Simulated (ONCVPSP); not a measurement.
**Which change was made? (Pu, ONCV)**

Pu, optimised norm-conserving Vanderbilt (ONCV), made with ONCVPSP 4.0.1 (PBE, scalar-relativistic). Core [Xe] 4f14 5d10, reference 5f6 6s2 6p6 7s2. Waves: 6s+7s: rc 2.00 bohr, ncon 5, nbas 8, qcut 5.1 1/bohr, 2 projectors; 6p: rc 2.80 bohr, ncon 5, nbas 10, qcut 4.6 1/bohr, 2 projectors, debl 0.9 Ha; d scattering state at 0.02 Ha: rc 2.25 bohr, ncon 4, nbas 9, qcut 3.7 1/bohr, 1 projector; 5f: rc 1.25 bohr, ncon 5, nbas 8, qcut 8.3 1/bohr, 2 projectors, debl 1.3 Ha. Local part: polynomial inside 1.15 bohr (lpopt 4, dvloc0 6 Ha). Core correction: Teter function fitted to the true core (icmod 2), fcfact 0.4.

In the d channel the program set the typed energies aside and used 0.050 Ha.

Cutoffs, loose and tight: the cutoffs (Ha) at which the residual kinetic energy of the hardest occupied pseudo-wave falls to 1 and 0.1 mHa per electron. They do not see the model core or the augmentation charge, which bear on the density cutoff. Test errors are all-electron minus pseudo excitation energies from the reference, over the configurations 5f6 6s2 6p6 7s1; 5f6 6s2 6p6 7s0; 5f5 6s2 6p6 7s0; 5f6 6s2 6p6 7s1 7p1; variants that change the core or the reference have their own tests. The largest error is taken over the tests solved by every variant that gives reliable tests at all, those not shown here included: 5f6 6s2 6p6 7s0; 5f6 6s2 6p6 7s1; 5f6 6s2 6p6 7s1 7p1.

The base gives: outcome: generated, projector energies reset by the program; cutoff, loose: 149 Ha; cutoff, tight: 169 Ha; bound ghosts: none; GHOST(+) flags above zero: s, p, f; largest test error (meV): -12.

(1) After one change the result is: outcome: generated, projector energies reset by the program; cutoff, loose: 107 Ha; cutoff, tight: 123 Ha; bound ghosts: none; GHOST(+) flags above zero: s, p; largest test error (meV): -12. Which change was it?
A. f: rc 1; local potential polynomial inside 1.00 bohr (lpopt 4, dvloc0 6 Ha)
B. f: rc 1.12; local potential polynomial inside 1.12 bohr (lpopt 4, dvloc0 6 Ha)
C. f: rc 0.9; local potential polynomial inside 0.90 bohr (lpopt 4, dvloc0 6 Ha)
D. f: rc 1.46

## Answers

(1) D. The others give: f: rc 0.9; local potential polynomial inside 0.90 bohr (lpopt 4, dvloc0 6 Ha) → outcome: generated, projector energies reset by the program; cutoff, loose: 296 Ha; cutoff, tight: 332 Ha; bound ghosts: s, p, d, f; GHOST(+) flags above zero: f; largest test error (meV): 4 of 4 tests not solved or not reliable | f: rc 1.12; local potential polynomial inside 1.12 bohr (lpopt 4, dvloc0 6 Ha) → outcome: generated, projector energies reset by the program; cutoff, loose: 184 Ha; cutoff, tight: 209 Ha; bound ghosts: none; GHOST(+) flags above zero: s, p, f; largest test error (meV): -12 | f: rc 1; local potential polynomial inside 1.00 bohr (lpopt 4, dvloc0 6 Ha) → outcome: generated, projector energies reset by the program; cutoff, loose: 231 Ha; cutoff, tight: 263 Ha; bound ghosts: s, f; GHOST(+) flags above zero: p, f; largest test error (meV): -11.

Time and hardware: 4 timed runs behind this needed 5 to 5.5 s of wall time each, on one thread (processor not recorded).
